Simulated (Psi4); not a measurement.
Psi4 was given this input:
```
memory 2 GB

molecule {
0 2
Se   -0.00000000   -0.00000000   -0.04130131
H     0.00000000    0.00000000    1.40424442
}

set {
  basis def2-svp
  reference uks
  scf_type pk
  puream true
  d_convergence 1e-8
  dft_radial_points 99
  dft_spherical_points 590
}

energy('cam-b3lyp')
print_variables()
```

What does this run give for the dipole moment, number of basis functions?


```json
{
 "dipole_moment": "0.70 D",
 "number_of_basis_functions": "37"
}
```

These values belong to the state on which the SCF converged, which isn't shown to be the lowest.
